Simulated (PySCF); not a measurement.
A mixed set of molecules.

All values: CAM-B3LYP/def2-SVPD (PySCF) at PBE0-D3(BJ)/def2-SVP geometries, gas phase, one conformer each. Core orbitals are frozen in the response; Δα² is half the sum of the squared differences of the principal polarisabilities. Atoms past krypton carry effective core potentials. The calculation is non-relativistic apart from the core potentials, for bromine too. Dipoles and anisotropies that the point group forbids are given as zero.

(1) Rank by HOMO–LUMO gap, lowest first.
A. `BB(N)N`
B. `F/C=C(\F)CF`
C. `C1OCOCO1`
D. `C#C[Si@H](C)N1C=CC=C1F`
E. `FCC=C(F)F`
F. `CC(C)O[C@@H]1C[C@@H]1O`

(2) Rank by vertical ionisation energy (ΔSCF), lowest first.
A. `[O+]#[C-]->[Ru]([Br])([Br])(<-[C-]#[O+])(<-[C-]#[O+])<-[C-]#[O+]`
B. `C#C[Si@H](C)n1cccc1F`
C. `FCC=C(F)F`
D. `F[SiH2]C1CC1`
E. `F[C@H]1CC[SiH2]1`

(3) Rank by HOMO energy, lowest first.
A. `FCC=C(F)F`
B. `C1OCOCO1`
C. `[C@H]1(O)C[C@H]1OC(C)C`
D. `F[SiH2]C1CC1`
E. `C#C[Si@H](C)n1cccc1F`
F. `[O+]#[C-]->[Ru]([Br])([Br])(<-[C-]#[O+])(<-[C-]#[O+])<-[C-]#[O+]`

Results:

(1) A (7.93 eV), D (8.10 eV), F (9.74 eV), B (10.19 eV), E (10.33 eV), C (11.03 eV).

(2) B (8.10 eV), A (9.27 eV), E (10.19 eV), C (10.55 eV), D (10.80 eV).

(3) D (-9.95 eV), B (-9.68 eV), A (-9.43 eV), F (-8.64 eV), C (-8.47 eV), E (-7.40 eV).

All values together:

```json
{"SMILES": "F[SiH2]C1CC1", "formula": "C3H7FSi", "μ (D)": "2.17", "HOMO (eV)": "-9.95", "LUMO (eV)": "1.10", "α (Å³)": "8.78", "Δα (Å³)": "1.82", "electrons": "48", "α per electron (Å³)": "0.183", "ΔSCF removal energy (eV)": "10.80"}
{"SMILES": "CC(C)O[C@@H]1C[C@@H]1O", "formula": "C6H12O2", "μ (D)": "3.12", "HOMO (eV)": "-8.47", "LUMO (eV)": "1.27", "α (Å³)": "11.85", "Δα (Å³)": "2.43", "electrons": "64", "α per electron (Å³)": "0.185", "ΔSCF removal energy (eV)": "–"}
{"SMILES": "[O+]#[C-]->[Ru]([Br])([Br])(<-[C-]#[O+])(<-[C-]#[O+])<-[C-]#[O+]", "formula": "C4Br2O4Ru", "μ (D)": "0.00", "HOMO (eV)": "-8.64", "LUMO (eV)": "-1.65", "α (Å³)": "20.50", "Δα (Å³)": "3.82", "electrons": "170", "α per electron (Å³)": "0.121", "ΔSCF removal energy (eV)": "9.27"}
{"SMILES": "F/C=C/C(F)F", "formula": "C3H3F3", "μ (D)": "1.51", "HOMO (eV)": "-9.66", "LUMO (eV)": "0.58", "α (Å³)": "5.97", "Δα (Å³)": "2.59", "electrons": "48", "α per electron (Å³)": "0.124", "ΔSCF removal energy (eV)": "10.80"}
{"SMILES": "BB(N)N", "formula": "B2H6N2", "μ (D)": "1.58", "HOMO (eV)": "-8.40", "LUMO (eV)": "-0.48", "α (Å³)": "7.04", "Δα (Å³)": "1.57", "electrons": "30", "α per electron (Å³)": "0.235", "ΔSCF removal energy (eV)": "9.37"}
{"SMILES": "C#C[Si@H](C)n1cccc1F", "formula": "C7H8FNSi", "μ (D)": "1.66", "HOMO (eV)": "-7.40", "LUMO (eV)": "0.70", "α (Å³)": "16.16", "Δα (Å³)": "4.73", "electrons": "80", "α per electron (Å³)": "0.202", "ΔSCF removal energy (eV)": "8.10"}
{"SMILES": "F/C=C(\\F)CF", "formula": "C3H3F3", "μ (D)": "1.61", "HOMO (eV)": "-8.99", "LUMO (eV)": "1.20", "α (Å³)": "5.95", "Δα (Å³)": "2.67", "electrons": "48", "α per electron (Å³)": "0.124", "ΔSCF removal energy (eV)": "10.12"}
{"SMILES": "FCC=C(F)F", "formula": "C3H3F3", "μ (D)": "1.59", "HOMO (eV)": "-9.43", "LUMO (eV)": "0.90", "α (Å³)": "6.01", "Δα (Å³)": "2.68", "electrons": "48", "α per electron (Å³)": "0.125", "ΔSCF removal energy (eV)": "10.55"}
{"SMILES": "F[C@H]1CC[SiH2]1", "formula": "C3H7FSi", "μ (D)": "2.05", "HOMO (eV)": "-9.30", "LUMO (eV)": "0.91", "α (Å³)": "9.21", "Δα (Å³)": "1.78", "electrons": "48", "α per electron (Å³)": "0.192", "ΔSCF removal energy (eV)": "10.19"}
{"SMILES": "C1OCOCO1", "formula": "C3H6O3", "μ (D)": "2.09", "HOMO (eV)": "-9.68", "LUMO (eV)": "1.34", "α (Å³)": "7.00", "Δα (Å³)": "0.91", "electrons": "48", "α per electron (Å³)": "0.146", "ΔSCF removal energy (eV)": "10.67"}
```

Conformers: `[F:1][SiH2:2][CH:3]1[CH2:4][CH2:5]1` with F1–Si2–C3–C4 151°; `[CH3:1][CH:2]([CH3:3])[O:4][C@@H:5]1[CH2:6][C@@H:7]1[OH:8]` with C1–C2–O4–C5 69°, C2–O4–C5–C6 -95°, C6–C7–O8–H -75°; `[F:1]/[CH:2]=[CH:3]/[CH:4]([F:5])[F:6]` with C2–C3–C4–F5 -122°; `[CH:1]#[C:2][Si@H:3]([CH3:4])[n:5]1[cH:6][cH:7][cH:8][c:9]1[F:10]` with C2–Si3–N5–C6 -114°; `[F:1]/[CH:2]=[C:3](\[F:4])[CH2:5][F:6]` with C2–C3–C5–F6 2°; `[F:1][CH2:2][CH:3]=[C:4]([F:5])[F:6]` with F1–C2–C3–C4 113°; `[F:1][C@H:2]1[CH2:3][CH2:4][SiH2:5]1` with F1–C2–C3–C4 152°, C2–C3–C4–Si5 -27°, C3–C4–Si5–C2 21°, F1–C2–Si5–C4 -140°; `[CH2:1]1[O:2][CH2:3][O:4][CH2:5][O:6]1` with O6–C1–O2–C3 -57°, C1–O2–C3–O4 57°, O2–C3–O4–C5 -57°, C3–O4–C5–O6 57°.

A dash marks a removal energy that wasn't run or isn't settled.

Task: By how much does the ΔSCF value exceed −ε(HOMO) over the species that have both?

Result: By 0.63 to 1.14 eV, 0.94 eV on average, over 9 species.

Run times: 10 timed runs behind this (TDDFT CAM-B3LYP/def2-SVPD; inputs of 9 to 20 atoms) took 36 s to 7.8 min of wall time each (median 83 s), on one thread of various Arm Neoverse and Intel Xeon processors (where recorded). Some hosts were shared with other jobs, which can slow a run.
